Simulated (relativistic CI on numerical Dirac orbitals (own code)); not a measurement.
## Electric-dipole lines of Lv⁵⁷⁺

Method of calculation: Dirac-Coulomb-Breit CI, orbitals from a KLI potential per configuration, model QED, unscaled Slater integrals (own radial code, finite nucleus).

Configuration list (outside the closed core [Ar] 3d10): 4s2 4p6 4d10 4f13, 4s2 4p6 4d9 4f14, 4s2 4p6 4d10 4f12 5s, 4s2 4p6 4d10 4f11 5s2, 4s2 4p5 4d10 4f14, 4s2 4p6 4d10 4f12 5p, 4s2 4p6 4d10 4f11 5s 5p, 4s2 4p6 4d9 4f13 5s, 4s2 4p6 4d9 4f12 5s2, 4s2 4p6 4d10 4f12 5d, 4s2 4p6 4d8 4f14 5s, 4s2 4p6 4d10 4f11 5s 5d, 4s 4p6 4d10 4f14, 4s2 4p6 4d9 4f13 5p, 4s2 4p6 4d10 4f12 5f, 4s2 4p6 4d8 4f14 5p. Levels of other configurations are missing.

| λ vac (Å) | Lower | Upper | A (s⁻¹) | gf | Branching (%) |
| --- | --- | --- | --- | --- | --- |
| 18.429 | 4s2 4p6 4d10 4f13 2F°_5/2 [2] | 4s2 4p6 4d9 4f14 2D_3/2 [52] | 9.00e+12 | 1.83e+00 | 100.0 |
| 21.564 | 4s2 4p6 4d10 4f12 5s 2H_11/2 [4] | 4s2 4p6 4d9 4f13 5s 2G°_9/2 [124] | 1.03e+13 | 7.19e+00 | 95.6 |
| 21.613 | 4s2 4p6 4d10 4f12 5s 4H_13/2 [3] | 4s2 4p6 4d9 4f13 5s 4G°_11/2 [120] | 8.86e+12 | 7.45e+00 | 90.1 |
| 21.637 | 4s2 4p6 4d10 4f12 5s 2F_7/2 [6] | 4s2 4p6 4d9 4f13 5s 2D°_5/2 [123] | 7.25e+12 | 3.05e+00 | 85.5 |
| 21.653 | 4s2 4p6 4d10 4f12 5s 4F_9/2 [5] | 4s2 4p6 4d9 4f13 5s 4D°_7/2 [121] | 5.82e+12 | 3.27e+00 | 73.0 |
| 21.980 | 4s2 4p6 4d10 4f13 2F°_7/2 [1] | 4s2 4p6 4d9 4f14 2D_5/2 [26] | 5.13e+12 | 2.23e+00 | 96.4 |
| 22.060 | 4s2 4p6 4d10 4f12 5s 4H_11/2 [10] | 4s2 4p6 4d9 4f13 5s 2G°_9/2 [163] | 3.93e+12 | 2.87e+00 | 62.3 |
| 22.475 | 4s2 4p6 4d10 4f12 5s 2F_7/2 [6] | 4s2 4p6 4d9 4f13 5s 2F°_7/2 [111] | 3.68e+12 | 2.23e+00 | 86.3 |
| 22.475 | 4s2 4p6 4d10 4f12 5s 4F_9/2 [5] | 4s2 4p6 4d9 4f13 5s 4F°_9/2 [108] | 3.93e+12 | 2.98e+00 | 81.2 |
| 22.562 | 4s2 4p6 4d10 4f12 5s 4H_13/2 [3] | 4s2 4p6 4d9 4f13 5s 4H°_13/2 [101] | 1.74e+12 | 1.86e+00 | 82.2 |
| 24.909 | 4s2 4p6 4d10 4f12 5s 2I_13/2 [18] | 4s2 4p6 4d10 4f12 5p 2I°_13/2 [114] | 3.94e+12 | 5.13e+00 | 63.0 |
| 25.005 | 4s2 4p6 4d10 4f12 5s 4H_13/2 [3] | 4s2 4p6 4d10 4f12 5p 4H°_13/2 [63] | 3.39e+12 | 4.45e+00 | 60.1 |
| 25.023 | 4s2 4p6 4d10 4f12 5s 4F_9/2 [5] | 4s2 4p6 4d10 4f12 5p 4G°_11/2 [64] | 3.84e+12 | 4.33e+00 | 65.3 |
| 25.044 | 4s2 4p6 4d10 4f12 5s 2D_5/2 [7] | 4s2 4p6 4d10 4f12 5p 2F°_7/2 [69] | 5.31e+12 | 3.99e+00 | 88.7 |
| 25.066 | 4s2 4p6 4d10 4f12 5s 4H_11/2 [10] | 4s2 4p6 4d10 4f12 5p 4H°_11/2 [87] | 2.58e+12 | 2.92e+00 | 44.3 |
| 25.078 | 4s2 4p6 4d10 4f12 5s 4P_5/2 [16] | 4s2 4p6 4d10 4f12 5p 4D°_7/2 [107] | 5.12e+12 | 3.87e+00 | 87.7 |
| 25.131 | 4s2 4p6 4d10 4f12 5s 2H_11/2 [4] | 4s2 4p6 4d10 4f12 5p 4H°_13/2 [63] | 2.25e+12 | 2.98e+00 | 39.8 |
| 25.173 | 4s2 4p6 4d10 4f12 5s 2G_9/2 [13] | 4s2 4p6 4d10 4f12 5p 2I°_11/2 [93] | 4.95e+12 | 5.64e+00 | 83.5 |
| 25.191 | 4s2 4p6 4d10 4f12 5s 4F_9/2 [5] | 4s2 4p6 4d10 4f12 5p 2G°_9/2 [60] | 2.62e+12 | 2.50e+00 | 51.7 |
| 25.210 | 4s2 4p6 4d10 4f12 5s 4H_13/2 [3] | 4s2 4p6 4d10 4f12 5p 4I°_15/2 [58] | 6.00e+12 | 9.14e+00 | 100.0 |
| 25.212 | 4s2 4p6 4d10 4f12 5s 2H_9/2 [23] | 4s2 4p6 4d10 4f12 5p 2I°_11/2 [135] | 5.94e+12 | 6.80e+00 | 99.4 |
| 25.221 | 4s2 4p6 4d10 4f12 5s 4H_11/2 [10] | 4s2 4p6 4d10 4f12 5p 4I°_13/2 [81] | 5.84e+12 | 7.80e+00 | 99.5 |
| 25.237 | 4s2 4p6 4d10 4f12 5s 2F_7/2 [6] | 4s2 4p6 4d10 4f12 5p 2D°_5/2 [62] | 4.44e+12 | 2.54e+00 | 95.8 |
| 25.263 | 4s2 4p6 4d10 4f12 5s 2F_7/2 [6] | 4s2 4p6 4d10 4f12 5p 2F°_7/2 [61] | 3.21e+12 | 2.46e+00 | 68.5 |
| 25.274 | 4s2 4p6 4d10 4f12 5s 2F_7/2 [6] | 4s2 4p6 4d10 4f12 5p 2G°_9/2 [60] | 2.25e+12 | 2.15e+00 | 44.3 |
| 25.288 | 4s2 4p6 4d10 4f12 5s 2I_13/2 [18] | 4s2 4p6 4d10 4f12 5p 2K°_15/2 [103] | 5.95e+12 | 9.13e+00 | 100.0 |
| 25.297 | 4s2 4p6 4d10 4f12 5s 2H_11/2 [4] | 4s2 4p6 4d10 4f12 5p 4G°_11/2 [59] | 2.39e+12 | 2.75e+00 | 46.8 |
| 25.305 | 4s2 4p6 4d10 4f12 5s 4F_9/2 [5] | 4s2 4p6 4d10 4f12 5p 4G°_11/2 [59] | 2.15e+12 | 2.47e+00 | 42.0 |
| 25.330 | 4s2 4p6 4d10 4f12 5s 4H_9/2 [11] | 4s2 4p6 4d10 4f12 5p 4G°_7/2 [78] | 3.88e+12 | 2.99e+00 | 82.2 |
| 25.353 | 4s2 4p6 4d10 4f12 5s 2H_11/2 [4] | 4s2 4p6 4d10 4f12 5p 2G°_9/2 [57] | 4.04e+12 | 3.89e+00 | 95.3 |

Terms are leading LS components. Brackets give the number of a level in order of energy, since labels repeat. The list gives strong lines, with weight on those to low levels, without lines whose two gauges differ by over a factor of 2.5, among the lowest 200 of 1940 levels, so that lines to higher ones, which can be the strongest, are missing. Levels whose partners in the same complex of configurations lie outside the list can be far off, and so can their lines. Rates are taken at the computed energies, electric ones in the length gauge.

At this charge energies of transitions that change n are usually good to better than 1 %, and those within a shell (Δn = 0) to a few per cent.

Question: From the table, what is the radiative lifetime of 4s2 4p6 4d10 4f12 5p 4H°_13/2?

Answer: The listed rates from this level add up to about 5.64e+12 s⁻¹, 100 % of its decay; with all channels τ = 1.77e-13 s.

LS names give the leading component of a level, which can be under half, so a name can repeat, a term be missing and a line seem to break the LS rules.

The run behind this took 2.3 s on one thread (processor not recorded).
